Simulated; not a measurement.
Q: These are the eigenvalues of the occupied orbitals of an atom or ion with whole-number occupations (eV). All-electron calculation, Dirac Kohn-Sham, PBE, spin-unpolarised, spherical densities, point nucleus. Program: a radial shooting solver on a logarithmic mesh with Libxc functionals.

orbital  eigenvalue
1s1/2     -147385.4
2s1/2     -29466.42
2p1/2     -28514.98
2p3/2     -22342.15
3s1/2     -8467.546
3p1/2     -8040.406
3p3/2     -6578.315
3d3/2     -5938.352
3d5/2     -5659.747
4s1/2     -3044.717
4p1/2     -2847.666
4p3/2     -2440.574
4d3/2     -2138.795
4d5/2     -2065.998
4f5/2     -1670.544
4f7/2     -1649.637
5s1/2     -1444.158
5p1/2     -1357.351
5p3/2     -1224.629

Which element is it, and in what charge state? The configuration may be excited. Open shells, if any, are shared by 2j + 1.

A: Z = 101, mendelevium, charge +35: Md35+ in [Kr] 4d10 4f14 5s2 5p4. The list shows which subshells hold electrons but not how many an open one holds; the 1s level, -5416.3 hartree, gives Z - s = 104.1 by -(Z - s)^2/2, which with screening and relativity narrows Z to a few neighbours, and the depths of the outer levels then fix element, charge and occupations together.

Timing: the calculation behind this needed 0.14 s (wall time) on one thread (processor not recorded).
